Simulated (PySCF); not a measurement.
Values are calculated unless marked as measured or tabulated.
## Ge2H4F

The system: Ge2H4F, a small molecule (built as: Ge site whose three back bonds go to GeH3, F, H); neutral, doublet. The structure, one conformer, was relaxed in the gas phase by PBE0-D3(BJ)/def2-SVP. No frequency run checks that it is a minimum.

SMILES: [F][GeH][GeH3]

```xyz
7

Ge    1.377    0.137   -0.516
Ge   -1.016   -0.025   -0.034
F     2.118   -1.311    0.145
H     2.096    1.311    0.216
H    -1.244   -0.458    1.426
H    -1.657   -1.049   -0.983
H    -1.644    1.360   -0.277
```
Atom numbers follow the order of the file, from 1.

EPR values by unrestricted B3LYP, IGLO-III on F, def2-TZVP-core on Ge, pcH-1 on H (-core: s and p functions uncontracted, three tight s functions added).

Predict g and the largest hyperfine couplings. Where does the spin sit?

g = 1.9888, 2.0036, 2.0244. The spin sits on Ge1 (77 %, bonded to 1 F + 1 Ge + 1 H) by Mulliken populations.
```json
{"atom": "F3", "isotope": "19F", "isotropic (MHz)": "108.8", "dipolar, principal values (MHz)": "-135.8, -128.3, 264.1"}
{"atom": "Ge1", "isotope": "73Ge", "isotropic (MHz)": "-227.8", "dipolar, principal values (MHz)": "-59.9, 29.5, 30.4"}
{"atom": "H4", "isotope": "1H", "isotropic (MHz)": "112.1", "dipolar, principal values (MHz)": "-7.1, 1.5, 5.5"}
{"atom": "H5", "isotope": "1H", "isotropic (MHz)": "74.0", "dipolar, principal values (MHz)": "-2.4, 0.3, 2.2"}
{"atom": "Ge2", "isotope": "73Ge", "isotropic (MHz)": "-42.0", "dipolar, principal values (MHz)": "-12.0, 5.4, 6.6"}
{"atom": "H6", "isotope": "1H", "isotropic (MHz)": "-9.6", "dipolar, principal values (MHz)": "-2.6, -1.0, 3.6"}
```

How do the isotropic couplings move with BHandHLYP?

F3 108.8 to 138.5 MHz, Ge1 -227.8 to -245.4 MHz, H4 112.1 to 109.1 MHz, H5 74.0 to 71.4 MHz.

Hyperfine couplings lack scalar relativity, which matters from Cu on.

The 2 runs behind this took 3.9 min in all, one thread each of Arm Neoverse V2 on a shared host, launched as `OMP_NUM_THREADS=1 python cluster_run.py task.json out`.
